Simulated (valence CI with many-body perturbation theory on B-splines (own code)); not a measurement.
**Lv11+: electric-dipole lines**

Computed by configuration interaction combined with many-body perturbation theory (CI+MBPT): five valence electrons over a frozen Dirac-Fock core [Rn] 5f14, a basis of 7 s, 7 p, 8 d, 6 f, 4 g, 1 h functions for each j, with the one-electron correlation potential Σ1 (screened to all orders), the two-electron term Σ2, the three-electron term Σ3, Breit, model QED; selected single and double excitations, second order for the rest, scaled by the run's own slope (own B-spline code, finite nucleus).

No measured levels were compared; by estimate terms of the open shell hold to 2 to 4 % of their energy, and close levels can change places. Among the levels kept, up to 1200 cm⁻¹ of a level comes from second order outside the variational space, and about a tenth of that is noise between levels of different J, which matters for small intervals. Excitations out of the core, of the other parity, are not computed and may begin above about 45.6 eV (a cautious bound); beyond it only levels of the ground parity were kept, without lifetimes. The start configuration was taken from a lighter ion of the sequence.

Lines 1 to 50 of 490 in falling wavelength, among levels below 367760 cm⁻¹, chosen from the strongest by gf and those to the six lowest levels. Wavelengths and rates use the calculated energies, so an error of 2000 cm⁻¹ moves a line at 1974 nm by 39 % and its rate by three times that or more. Electric multipoles are in the length gauge, E1 and E2 with the static RPA response of the core. Weak lines are less certain than strong ones. Lines between different terms over intervals too small for the method are left out, as are lines whose strength nearly cancels.

Levels are named by their leading jj configuration (3d3/2^4 stands for four electrons in 3d with j = 3/2), which in mixed levels can hold well under half, so a name can repeat and another be missing. Letters in brackets count levels of one name in rising energy.

```tsv
λ vac (nm)	Upper	Lower	A (s⁻¹)	S (a.u.) with core polarisation	S without
1974	(6d3/2^3 6d5/2 7p1/2) J=3/2 [b]	(6d3/2 6d5/2^3 7s) J=5/2 [c]	3.51e+00	5.33e-05	7.47e-05
1894	(6d3/2^3 6d5/2 7p1/2) J=1/2	(6d3/2^2 6d5/2^2 7s) J=1/2 [c]	1.38e+01	9.23e-05	1.28e-04
1852	(6d3/2^3 6d5/2 7p1/2) J=3/2 [a]	(6d3/2 6d5/2^3 7s) J=1/2 [a]	1.60e+00	2.00e-05	2.90e-05
1817	(6d3/2 6d5/2^3 7s) J=7/2 [e]	(6d3/2^3 6d5/2 7p1/2) J=7/2 [b]	5.71e+00	1.35e-04	1.87e-04
1752	(6d3/2^3 6d5/2 7p1/2) J=5/2 [a]	(6d3/2 6d5/2^3 7s) J=3/2 [b]	5.92e+00	9.43e-05	1.38e-04
1749	(6d3/2 6d5/2^3 7s) J=3/2 [c]	(6d3/2^3 6d5/2 7p1/2) J=5/2 [a]	6.71e+00	7.08e-05	1.01e-04
1741	(6d3/2^3 6d5/2 7p1/2) J=3/2 [a]	(6d3/2 6d5/2^3 7s) J=3/2 [a]	4.05e+00	4.22e-05	5.72e-05
1562	(6d3/2 6d5/2^3 7s) J=7/2 [d]	(6d3/2^3 6d5/2 7p1/2) J=9/2	1.48e+00	2.22e-05	3.29e-05
1515	(6d3/2 6d5/2^3 7s) J=3/2 [d]	(6d3/2^3 6d5/2 7p1/2) J=5/2 [b]	3.89e+00	2.67e-05	3.79e-05
1470	(6d3/2^3 6d5/2 7p1/2) J=5/2 [b]	(6d3/2 6d5/2^3 7s) J=7/2 [d]	1.07e+00	1.01e-05	1.25e-05
1271	(6d3/2^2 6d5/2^2 7s) J=3/2 [d]	(6d3/2^4 7p1/2) J=1/2	4.14e+01	1.68e-04	2.36e-04
1263	(6d3/2^3 6d5/2 7p1/2) J=5/2 [b]	(6d3/2 6d5/2^3 7s) J=3/2 [c]	1.39e+01	8.28e-05	1.21e-04
1249	(6d3/2 6d5/2^3 7s) J=5/2 [d]	(6d3/2^3 6d5/2 7p1/2) J=3/2 [b]	2.42e+00	1.39e-05	2.06e-05
1198	(6d3/2^3 6d5/2 7p1/2) J=9/2	(6d3/2 6d5/2^3 7s) J=11/2 [b]	1.29e+01	1.10e-04	1.57e-04
1153	(6d3/2^3 6d5/2 7p1/2) J=9/2	(6d3/2 6d5/2^3 7s) J=9/2 [b]	6.34e+01	4.79e-04	6.65e-04
1116	(6d3/2^3 6d5/2 7p1/2) J=7/2 [a]	(6d3/2 6d5/2^3 7s) J=7/2 [c]	1.06e+01	5.80e-05	8.13e-05
1086	(6d3/2 6d5/2^3 7s) J=5/2 [e]	(6d3/2^3 6d5/2 7p1/2) J=3/2 [b]	4.55e+00	1.72e-05	2.29e-05
1059	(6d3/2 6d5/2^3 7s) J=9/2 [c]	(6d3/2^3 6d5/2 7p1/2) J=9/2	2.00e+01	1.17e-04	1.66e-04
1039	(6d3/2^3 6d5/2 7p1/2) J=5/2 [a]	(6d3/2 6d5/2^3 7s) J=5/2 [b]	2.41e+01	8.00e-05	1.15e-04
987.6	(6d3/2^3 6d5/2 7p1/2) J=7/2 [a]	(6d3/2 6d5/2^3 7s) J=9/2 [b]	2.35e+01	8.95e-05	1.31e-04
973.9	(6d3/2^3 6d5/2 7p1/2) J=3/2 [b]	(6d3/2 6d5/2^3 7s) J=3/2 [b]	4.82e+01	8.79e-05	1.22e-04
935.7	(6d3/2 6d5/2^3 7s) J=5/2 [d]	(6d3/2^3 6d5/2 7p1/2) J=7/2 [a]	5.07e+01	1.23e-04	1.76e-04
909.8	(6d3/2^3 6d5/2 7p1/2) J=7/2 [b]	(6d3/2 6d5/2^3 7s) J=5/2 [c]	1.24e+01	3.67e-05	5.27e-05
894.3	(6d3/2 6d5/2^3 7s) J=5/2 [c]	(6d3/2^3 6d5/2 7p1/2) J=3/2 [a]	1.41e+01	2.99e-05	4.08e-05
889.5	(6d3/2^3 6d5/2 7p1/2) J=3/2 [a]	(6d3/2^2 6d5/2^2 7s) J=1/2 [c]	1.97e+02	2.74e-04	3.78e-04
841.1	(6d3/2 6d5/2^3 7s) J=5/2 [e]	(6d3/2^3 6d5/2 7p1/2) J=7/2 [a]	3.36e+01	5.92e-05	8.42e-05
837.3	(6d3/2 6d5/2^3 7s) J=3/2 [b]	(6d3/2^3 6d5/2 7p1/2) J=1/2	9.53e+00	1.10e-05	1.48e-05
821.3	(6d3/2 6d5/2^3 7s) J=1/2 [c]	(6d3/2^3 6d5/2 7p1/2) J=3/2 [b]	3.52e+02	1.92e-04	2.72e-04
788.5	(6d3/2^4 7p1/2) J=1/2	(6d3/2^2 6d5/2^2 7s) J=3/2 [b]	3.20e+01	1.55e-05	2.33e-05
752.2	(6d3/2^3 7s^2) J=3/2	(6d3/2^3 6d5/2 7p1/2) J=5/2 [b]	1.22e+02	1.02e-04	1.45e-04
708.7	(6d3/2 6d5/2^3 7s) J=7/2 [e]	(6d3/2^3 6d5/2 7p1/2) J=7/2 [a]	3.34e+02	4.70e-04	6.79e-04
707.1	(6d3/2^3 6d5/2 7p1/2) J=5/2 [b]	(6d3/2 6d5/2^3 7s) J=5/2 [c]	1.65e+02	1.73e-04	2.45e-04
704.7	(6d3/2^3 6d5/2 7p1/2) J=3/2 [b]	(6d3/2 6d5/2^3 7s) J=5/2 [b]	9.59e+01	6.62e-05	9.59e-05
692.3	(6d3/2^3 6d5/2 7p1/2) J=1/2	(6d3/2^2 6d5/2^2 7s) J=3/2 [e]	5.19e+02	1.70e-04	2.44e-04
642.7	(6d3/2 6d5/2^3 7s) J=7/2 [e]	(6d3/2^3 6d5/2 7p1/2) J=9/2	1.32e+02	1.38e-04	1.98e-04
625.3	(6d3/2 6d5/2^3 7s) J=7/2 [e]	(6d3/2^3 6d5/2 7p1/2) J=5/2 [a]	4.95e+01	4.78e-05	6.69e-05
621.0	(6d3/2^3 6d5/2 7p1/2) J=5/2 [a]	(6d3/2 6d5/2^3 7s) J=7/2 [b]	7.95e+01	5.64e-05	8.10e-05
604.8	(6d3/2^3 6d5/2 7p1/2) J=9/2	(6d3/2 6d5/2^3 7s) J=7/2 [b]	2.14e+01	2.33e-05	3.52e-05
596.6	(6d3/2^3 6d5/2 7p1/2) J=5/2 [a]	(6d3/2 6d5/2^3 7s) J=5/2 [a]	7.81e+01	4.91e-05	6.71e-05
574.5	(6d3/2 6d5/2^3 7s) J=3/2 [c]	(6d3/2^3 6d5/2 7p1/2) J=3/2 [a]	9.36e+01	3.50e-05	5.00e-05
569.4	(6d3/2^3 6d5/2 7p1/2) J=7/2 [b]	(6d3/2 6d5/2^3 7s) J=7/2 [c]	2.71e+01	1.97e-05	2.74e-05
556.0	(6d3/2^3 6d5/2 7p1/2) J=7/2 [a]	(6d3/2 6d5/2^3 7s) J=7/2 [b]	2.13e+02	1.44e-04	2.10e-04
536.3	(6d3/2^3 6d5/2 7p1/2) J=7/2 [a]	(6d3/2 6d5/2^3 7s) J=5/2 [a]	4.59e+00	2.79e-06	4.18e-06
533.9	(6d3/2^3 6d5/2 7p1/2) J=7/2 [b]	(6d3/2 6d5/2^3 7s) J=9/2 [b]	1.19e+03	7.15e-04	1.03e-03
516.9	(6d3/2^3 6d5/2 7p1/2) J=5/2 [b]	(6d3/2 6d5/2^3 7s) J=3/2 [b]	5.23e+02	2.14e-04	2.99e-04
502.5	(6d3/2^4 7p1/2) J=1/2	(6d3/2^2 6d5/2^2 7s) J=3/2 [a]	6.76e+01	8.47e-06	1.10e-05
497.1	(6d3/2^3 6d5/2 7p1/2) J=7/2 [b]	(6d3/2 6d5/2^3 7s) J=5/2 [b]	1.49e+02	7.22e-05	1.03e-04
494.1	(6d3/2 6d5/2^3 7s) J=3/2 [d]	(6d3/2^3 6d5/2 7p1/2) J=5/2 [a]	4.93e+01	1.17e-05	1.44e-05
490.0	(6d3/2^3 6d5/2 7p1/2) J=3/2 [a]	(6d3/2^2 6d5/2^2 7s) J=3/2 [e]	3.31e+02	7.69e-05	1.06e-04
469.0	(6d3/2^3 6d5/2 7p1/2) J=3/2 [b]	(6d3/2 6d5/2^3 7s) J=5/2 [a]	4.51e+02	9.18e-05	1.25e-04
```

Run time: the calculation behind this took 19 min on one thread of Intel Xeon at 2.3 GHz. The host was shared with other jobs, which can slow a run.
